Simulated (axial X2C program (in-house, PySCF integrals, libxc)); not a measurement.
**Curves of CfF⁻ from open-shell CI on f10 s2**

Calculated with an axial X2C code built on PySCF integrals: two-component X2C with atomic mean-field Coulomb and Gaunt terms, basis Cf dyall-v3z, F dyall-av3z (cores contracted in-house). Orbitals come from Hartree–Fock averaged over the configuration Cf f10 s2; CI then distributes these electrons over the f, s shells of Cf.

Scan along the bond; masses Cf 251.080 u, F 18.998 u. Energies in cm⁻¹ from the lowest point; levels are followed by energy order within each Ω. Lowest level at 2.189 Å: 100% f10 s2.

| R (Å) | (1)Ω=8 | (1)Ω=7 | (1)Ω=6 | (1)Ω=5 | (1)Ω=4 | (1)Ω=3 | (1)Ω=2 |
| --- | --- | --- | --- | --- | --- | --- | --- |
| 2.036 | 1161 | 1597 | 1831 | 1948 | 2017 | 2072 | 2121 |
| 2.112 | 230 | 620 | 827 | 935 | 1004 | 1060 | 1108 |
| 2.189 | 0 | 349 | 534 | 634 | 700 | 756 | 803 |
| 2.277 | 338 | 646 | 810 | 902 | 966 | 1019 | 1064 |
| 2.364 | 1084 | 1356 | 1503 | 1588 | 1648 | 1699 | 1741 |
| 2.463 | 2228 | 2464 | 2594 | 2672 | 2728 | 2775 | 2814 |
| 2.583 | 3819 | 4018 | 4131 | 4201 | 4253 | 4295 | 4330 |

(1) Fit the curves (1)Ω=8, (1)Ω=7, (1)Ω=6, (1)Ω=5, (1)Ω=4, (1)Ω=3, (1)Ω=2 near their minima.

The 7 lowest curves are shown; the next is (1)Ω=1, from 837 cm⁻¹.

There is no dynamic correlation: spin–orbit spacings and, for f shells, spacings inside one term are the most reliable numbers, splittings between terms come out too wide, and energies between configurations are not reliable, so the lowest level need not be the ground state of the molecule. At most 4 roots were kept for each Ω > 0 (twice that for Ω = 0) within 2.2 eV of the lowest, so higher up levels can be missing between those listed; levels with Ω > 0 are doubly degenerate and listed once, Ω = 0 levels singly. For an anion, levels above electron detachment are held by the basis set.

## Answers

(1) From the open-shell CI curves, Te from the lowest:

```json
{"level": "(1)Ω=8", "Te (cm⁻¹)": "0", "Re (Å)": "2.181", "ωe (cm⁻¹)": "406.7"}
{"level": "(1)Ω=7", "Te (cm⁻¹)": "351", "Re (Å)": "2.187", "ωe (cm⁻¹)": "402.7"}
{"level": "(1)Ω=6", "Te (cm⁻¹)": "537", "Re (Å)": "2.190", "ωe (cm⁻¹)": "401.1"}
{"level": "(1)Ω=5", "Te (cm⁻¹)": "636", "Re (Å)": "2.191", "ωe (cm⁻¹)": "400.4"}
{"level": "(1)Ω=4", "Te (cm⁻¹)": "703", "Re (Å)": "2.192", "ωe (cm⁻¹)": "399.8"}
{"level": "(1)Ω=3", "Te (cm⁻¹)": "758", "Re (Å)": "2.192", "ωe (cm⁻¹)": "399.2"}
{"level": "(1)Ω=2", "Te (cm⁻¹)": "805", "Re (Å)": "2.192", "ωe (cm⁻¹)": "398.7"}
```

Without dynamic correlation distances can be off by several hundredths of an Å (long for ionic bonds, short for multiple bonds) and the wavenumbers are rough.

Timing: 9 timed runs behind this (inputs of 2 atoms) needed 3.7 to 73 s of wall time each (median 5.3 s), on one thread of Arm Neoverse N1. The hosts were shared with other jobs.
